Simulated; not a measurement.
Relaxation of WO(OH)4 (start shape: trigonal bipyramidal). Method: PBE0/def2-TZVP with def2 ECPs, restricted as run.

Input:
```yaml
crystal:
  periodic: [false, false, false]
  atoms:
    - { symbol: W, position_ang: [-0.1486, -0.2574, 0.0] }
    - { symbol: O, position_ang: [-0.1486, -0.2574, 2.3294] }
    - { symbol: H, position_ang: [-1.0277, -0.2574, 2.7394] }
    - { symbol: O, position_ang: [-0.1486, -0.2574, -2.3294] }
    - { symbol: H, position_ang: [0.7305, -0.2574, -2.7394] }
    - { symbol: O, position_ang: [2.1808, -0.2574, 0.0] }
    - { symbol: H, position_ang: [2.5908, -0.2574, 0.8791] }
    - { symbol: O, position_ang: [-1.3133, 1.7599, 0.0] }
    - { symbol: H, position_ang: [-1.5183, 2.115, -0.8791] }
    - { symbol: O, position_ang: [-1.1969, -2.073, 0.0] }
basis:
  gaussian: { orbitals: def2-TZVP }
hamiltonian:
  xc: pbe0
magnetization:
  spin_polarized: false
relax:
  f_tol: 0.004
  max_steps: 150
  escape_saddle: false
```

Output:

```
[...]
1331 factors; their error is unknown
mean field: 1.32 GiB planned
mean field evaluation 224: about -12125.2926 eV, gradient 5.8e-3 eV
mean field -12125.29259620 eV, -445.5962840919 hartree, gradient 1.6e-5 eV, S^2 0.000000; 0 other end points of the search recorded, 0 dependent functions left out
the calculation of the forces begins
reference -12125.29262467 eV, -445.5962851382 hartree; 29, 29 occupied and 190, 190 virtual orbitals, 1331 factors
relax step  30: F+E_penalty+E_count = -12125.29259620 eV  Δ(F+E_penalty+E_count) = -4.337e-3 eV  max|allowed force component| = 1.583e-1 eV/Å  Δτ_max = 0.0651 Å  (35 SCF iters, accepted)
these checks for a lower state are left out or cut short: starts, cluster_reference, orbital_swaps, neighbouring_geometries, increment
integrals: 0.15 GiB planned
1331 factors; their error is unknown
mean field: 1.32 GiB planned
mean field -12125.29645281 eV, -445.5964258197 hartree, gradient 7.7e-6 eV, S^2 0.000000; 0 other end points of the search recorded, 0 dependent functions left out
the calculation of the forces begins
reference -12125.29648130 eV, -445.5964268667 hartree; 29, 29 occupied and 190, 190 virtual orbitals, 1331 factors
relax step  31: F+E_penalty+E_count = -12125.29645281 eV  Δ(F+E_penalty+E_count) = -3.857e-3 eV  max|allowed force component| = 2.176e-1 eV/Å  Δτ_max = 0.1000 Å  (36 SCF iters, accepted)
these checks for a lower state are left out or cut short: starts, cluster_reference, orbital_swaps, neighbouring_geometries, increment
integrals: 0.15 GiB planned
1331 factors; their error is unknown
mean field: 1.32 GiB planned
mean field -12125.29645801 eV, -445.5964260107 hartree, gradient 2.3e-5 eV, S^2 0.000000; 0 other end points of the search recorded, 0 dependent functions left out
the calculation of the forces begins
reference -12125.29648664 eV, -445.5964270628 hartree; 29, 29 occupied and 190, 190 virtual orbitals, 1331 factors
relax step  32: F+E_penalty+E_count = -12125.29645801 eV  Δ(F+E_penalty+E_count) = -5.198e-6 eV  max|allowed force component| = 2.585e-1 eV/Å  Δτ_max = 0.0966 Å  (42 SCF iters, accepted)
these checks for a lower state are left out or cut short: starts, cluster_reference, orbital_swaps, neighbouring_geometries, increment
integrals: 0.15 GiB planned
1331 factors; their error is unknown
mean field: 1.32 GiB planned
mean field -12125.30001506 eV, -445.5965567299 hartree, gradient 9.3e-6 eV, S^2 0.000000; 0 other end points of the search recorded, 0 dependent functions left out
the calculation of the forces begins
reference -12125.30004361 eV, -445.5965577790 hartree; 29, 29 occupied and 190, 190 virtual orbitals, 1331 factors
relax step  33: F+E_penalty+E_count = -12125.30001506 eV  Δ(F+E_penalty+E_count) = -3.557e-3 eV  max|allowed force component| = 4.796e-2 eV/Å  Δτ_max = 0.0413 Å  (36 SCF iters, accepted)
these checks for a lower state are left out or cut short: starts, cluster_reference, orbital_swaps, neighbouring_geometries, increment
integrals: 0.15 GiB planned
1331 factors; their error is unknown
mean field: 1.32 GiB planned
mean field -12125.30010083 eV, -445.5965598818 hartree, gradient 1.6e-5 eV, S^2 0.000000; 0 other end points of the search recorded, 0 dependent functions left out
the calculation of the forces begins
reference -12125.30012937 eV, -445.5965609308 hartree; 29, 29 occupied and 190, 190 virtual orbitals, 1331 factors
relax step  34: F+E_penalty+E_count = -12125.30010083 eV  Δ(F+E_penalty+E_count) = -8.577e-5 eV  max|allowed force component| = 5.682e-2 eV/Å  Δτ_max = 0.0224 Å  (34 SCF iters, accepted)
these checks for a lower state are left out or cut short: starts, cluster_reference, orbital_swaps, neighbouring_geometries, increment
integrals: 0.15 GiB planned
1331 factors; their error is unknown
mean field: 1.32 GiB planned
mean field evaluation 256: about -12125.2639 eV, gradient 4.9e0 eV
mean field -12125.30051908 eV, -445.5965752524 hartree, gradient 2.1e-5 eV, S^2 0.000000; 0 other end points of the search recorded, 0 dependent functions left out
the calculation of the forces begins
reference -12125.30054763 eV, -445.5965763016 hartree; 29, 29 occupied and 190, 190 virtual orbitals, 1331 factors
relax step  35: F+E_penalty+E_count = -12125.30051908 eV  Δ(F+E_penalty+E_count) = -4.183e-4 eV  max|allowed force component| = 3.276e-2 eV/Å  Δτ_max = 0.0196 Å  (36 SCF iters, accepted)
these checks for a lower state are left out or cut short: starts, cluster_reference, orbital_swaps, neighbouring_geometries, increment
integrals: 0.15 GiB planned
1331 factors; their error is unknown
mean field: 1.32 GiB planned
mean field -12125.30068502 eV, -445.5965813506 hartree, gradient 2.3e-5 eV, S^2 0.000000; 0 other end points of the search recorded, 0 dependent functions left out
the calculation of the forces begins
reference -12125.30071359 eV, -445.5965824003 hartree; 29, 29 occupied and 190, 190 virtual orbitals, 1331 factors
relax step  36: F+E_penalty+E_count = -12125.30068502 eV  Δ(F+E_penalty+E_count) = -1.659e-4 eV  max|allowed force component| = 3.909e-2 eV/Å  Δτ_max = 0.0081 Å  (36 SCF iters, accepted)
these checks for a lower state are left out or cut short: starts, cluster_reference, orbital_swaps, neighbouring_geometries, increment
integrals: 0.15 GiB planned
1331 factors; their error is unknown
mean field: 1.32 GiB planned
mean field -12125.30076132 eV, -445.5965841545 hartree, gradient 2.3e-5 eV, S^2 0.000000; 0 other end points of the search recorded, 0 dependent functions left out
the calculation of the forces begins
reference -12125.30078988 eV, -445.5965852041 hartree; 29, 29 occupied and 190, 190 virtual orbitals, 1331 factors
relax step  37: F+E_penalty+E_count = -12125.30076132 eV  Δ(F+E_penalty+E_count) = -7.630e-5 eV  max|allowed force component| = 1.673e-2 eV/Å  Δτ_max = 0.0069 Å  (36 SCF iters, accepted)
these checks for a lower state are left out or cut short: starts, cluster_reference, orbital_swaps, neighbouring_geometries, increment
integrals: 0.15 GiB planned
1331 factors; their error is unknown
mean field: 1.32 GiB planned
mean field -12125.30078433 eV, -445.5965850002 hartree, gradient 2.3e-5 eV, S^2 0.000000; 0 other end points of the search recorded, 0 dependent functions left out
the calculation of the forces begins
reference -12125.30081289 eV, -445.5965860497 hartree; 29, 29 occupied and 190, 190 virtual orbitals, 1331 factors
relax step  38: F+E_penalty+E_count = -12125.30078433 eV  Δ(F+E_penalty+E_count) = -2.301e-5 eV  max|allowed force component| = 3.564e-3 eV/Å  Δτ_max = 0.0057 Å  (37 SCF iters, accepted)
these checks for a lower state are left out or cut short: starts, cluster_reference, orbital_swaps, neighbouring_geometries, increment
integrals: 0.15 GiB planned
1331 factors; their error is unknown
mean field: 1.32 GiB planned
mean field evaluation 288: about -12125.3008 eV, gradient 5.9e-3 eV
mean field -12125.30079208 eV, -445.5965852847 hartree, gradient 2.3e-5 eV, S^2 0.000000; 0 other end points of the search recorded, 0 dependent functions left out
the calculation of the forces begins
reference -12125.30082063 eV, -445.5965863342 hartree; 29, 29 occupied and 190, 190 virtual orbitals, 1331 factors
relax step  39: F+E_penalty+E_count = -12125.30079208 eV  Δ(F+E_penalty+E_count) = -7.743e-6 eV  max|allowed force component| = 1.694e-3 eV/Å  Δτ_max = 0.0045 Å  (38 SCF iters, accepted)
integrals: 0.15 GiB planned
1331 factors; their error is unknown
mean field: 1.32 GiB planned
mean field evaluation 320: about -12125.3008 eV, gradient 2.0e-5 eV
mean field -12125.30079208 eV, -445.5965852847 hartree, gradient 2.3e-5 eV, S^2 0.000000; 1 other end points of the search recorded, 0 dependent functions left out
the calculation of the forces begins
reference -12125.30082063 eV, -445.5965863342 hartree; 29, 29 occupied and 190, 190 virtual orbitals, 1331 factors
Total energy: -12125.30082063 eV, -445.5965863342 hartree
Atom 0 at    -0.091829    -0.369080    -0.080599 Å, force     0.001411     0.000896    -0.000222 eV/Å
Atom 1 at     0.147832     0.113215     1.767134 Å, force    -0.000864    -0.000656    -0.001694 eV/Å
Atom 2 at    -0.517843     0.715793     2.110783 Å, force    -0.000772     0.000863     0.000838 eV/Å
Atom 3 at     0.222835    -0.005788    -1.905103 Å, force    -0.000716    -0.000867    -0.000117 eV/Å
Atom 4 at     0.720127     0.725965    -2.276501 Å, force     0.000701     0.000313     0.000291 eV/Å
Atom 5 at     1.671468    -1.017808     0.168391 Å, force    -0.001067     0.000569    -0.000706 eV/Å
Atom 6 at     2.128231    -0.869774     1.000182 Å, force     0.001306    -0.000348     0.000236 eV/Å
Atom 7 at    -1.251853     1.170366     0.036994 Å, force    -0.000121     0.000005     0.001126 eV/Å
Atom 8 at    -1.908021     1.245581    -0.662646 Å, force     0.000503     0.000063    -0.000250 eV/Å
Atom 9 at    -1.120846    -1.708370    -0.158635 Å, force    -0.000382    -0.000838     0.000499 eV/Å
Dipole moment:     0.154304     0.680595    -0.146801 e Å
```

Vibrations at the relaxed geometry, end of the output:

```
Atom 1 at     0.147833     0.113215     1.767134 Å, force    -0.001147    -0.000253    -0.001287 eV/Å
Atom 2 at    -0.517844     0.715793     2.110783 Å, force    -0.000804     0.000733     0.000843 eV/Å
Atom 3 at     0.222835    -0.005788    -1.905103 Å, force    -0.001193    -0.000753     0.000033 eV/Å
Atom 4 at     0.720127     0.725965    -2.276501 Å, force     0.000635     0.000326     0.000308 eV/Å
Atom 5 at     1.671468    -1.017808     0.168391 Å, force    -0.001395     0.000696    -0.000493 eV/Å
Atom 6 at     2.128231    -0.869774     1.000182 Å, force     0.001259    -0.000394     0.000238 eV/Å
Atom 7 at    -1.251853     1.170366     0.036994 Å, force    -0.000428     0.000258     0.001246 eV/Å
Atom 8 at    -1.908021     1.245581    -0.662646 Å, force     0.000509     0.000090    -0.000239 eV/Å
Atom 9 at    -1.120846    -1.708370    -0.158635 Å, force    -0.000682    -0.000624     0.000603 eV/Å
Dipole moment:     0.154315     0.680590    -0.146800 e Å
Vibrations: 84.00 110.41 230.24 238.37 268.52 283.80 316.56 353.90 373.77 441.88 467.25 579.95 613.61 655.80 670.19 727.04 744.79 765.12 823.98 1055.92 3864.42 3875.47 3895.59 3907.51 cm⁻¹, zero-point energy 1.571382 eV
```

Outcome: the intended bonds are there, in a shape that is square pyramidal; minimum. Spin–orbit coupling is left out, which matters for heavy atoms. Bonds are judged by distance (1.2 times the sum of covalent radii, 1.32 for bridging hydrogen, 1.5 where pieces are held stiffly; atoms across a flat four-ring of two O, N, S or halogen bridges, and doubly bridged s-block atoms, are not joined).
